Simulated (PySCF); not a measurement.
## NMR parameters of AlMe2(trop)

AlMe2(trop), C9H11AlO2, point group C1.

Bonds: Al1-C2, Al1-C6, Al1-O10, Al1-O18, O10-C11, C11-C12, C11-C17, C12-C13, C13-C14, C14-C15, C15-C16, C16-C17, C17-O18. C2 carries H3, H4, H5; C6 carries H7, H8, H9; C12 carries H19; C13 carries H20; C14 carries H21; C15 carries H22; C16 carries H23.

GIAO calculations in PySCF 2.14 on the PBE0-D3(BJ)/def2-SVP structure: isolated species, non-relativistic, equivalent atoms averaged; basis pcSseg-1 (pcSseg-2 on Al).

Q: Give the isotropic shieldings (ppm) with B3LYP, PBE, PBE0.

A: 
| atoms | environment | B3LYP | PBE | PBE0 |
| --- | --- | --- | --- | --- |
| Al1 | aluminium bonded to 2 C, 2 O | 384.5 | 374.7 | 391.6 |
| O10/O18 | oxygen bonded to C, Al | 33.4 | 17.6 | 39.2 |
| C11/C17 | carbon bonded to 2 C, O | -4.1 | 2.1 | 1.9 |
| C13/C15 | carbon bonded to 2 C, H | 32.5 | 38.1 | 37.7 |
| C14 | carbon bonded to 2 C, H | 46.6 | 49.3 | 52.2 |
| C12/C16 | carbon bonded to 2 C, H | 48.3 | 51.5 | 54.1 |
| C2/C6 | carbon bonded to Al, 3 H | 192.4 | 193.1 | 197.0 |
| H20/H22 | hydrogen on a carbon bonded to 2 C | 23.94 | 23.87 | 23.66 |
| H19/H23 | hydrogen on a carbon bonded to 2 C | 24.02 | 23.93 | 23.77 |
| H21 | hydrogen on a carbon bonded to 2 C | 24.39 | 24.22 | 24.12 |
| H3/H4/H5/H7/H8/H9 | hydrogen on a carbon bonded to Al | 32.11 | 31.87 | 31.96 |
| HOMO–LUMO gap (eV) | – | 3.86 | 2.46 | 4.20 |

Q: And the chemical shifts, against references computed in the same way?

A: 
| atoms | nucleus, reference | B3LYP | PBE | PBE0 |
| --- | --- | --- | --- | --- |
| Al1 | 27Al, [Al(H2O)6]3+ | 186.7 | 186.1 | 184.6 |
| O10/O18 | 17O, H2O | 300.7 | 317.1 | 295.4 |
| C11/C17 | 13C, TMS | 183.4 | 177.9 | 182.5 |
| C13/C15 | 13C, TMS | 146.7 | 142.0 | 146.7 |
| C14 | 13C, TMS | 132.6 | 130.7 | 132.2 |
| C12/C16 | 13C, TMS | 130.9 | 128.5 | 130.3 |
| C2/C6 | 13C, TMS | -13.2 | -13.1 | -12.6 |
| H20/H22 | 1H, TMS | 7.44 | 7.33 | 7.60 |
| H19/H23 | 1H, TMS | 7.37 | 7.26 | 7.50 |
| H21 | 1H, TMS | 7.00 | 6.98 | 7.15 |
| H3/H4/H5/H7/H8/H9 | 1H, TMS | -0.73 | -0.68 | -0.69 |

Q: Which part of the shielding of Al1 depends on the functional?

A: Diamagnetic: B3LYP 799, PBE 800, PBE0 799 ppm; paramagnetic: B3LYP -415, PBE -425, PBE0 -407 ppm. The diamagnetic part, set mainly by inner electrons, hardly moves; the paramagnetic part goes with low-lying magnetically allowed excitations and carries the spread.

Unscaled 17O shifts of doubly bonded oxygen tend to come out too high, by tens of ppm or more. Experimental scales use liquid or dissolved standards, which lie at an offset from isolated H2O (liquid H2O: subtract about 36 ppm).

Wall time of the runs with 23 atoms in the input: B3LYP/pcSseg-1 Al:pcSseg-2 NMR shielding, 49 s; PBE0/pcSseg-1 Al:pcSseg-2 NMR shielding, 65 s; PBE/pcSseg-1 Al:pcSseg-2 NMR shielding, 67 s. They ran on 2 threads of Intel Xeon Platinum 8488C. Each time covers all that its run computed. The hosts were shared, so the times are rough.
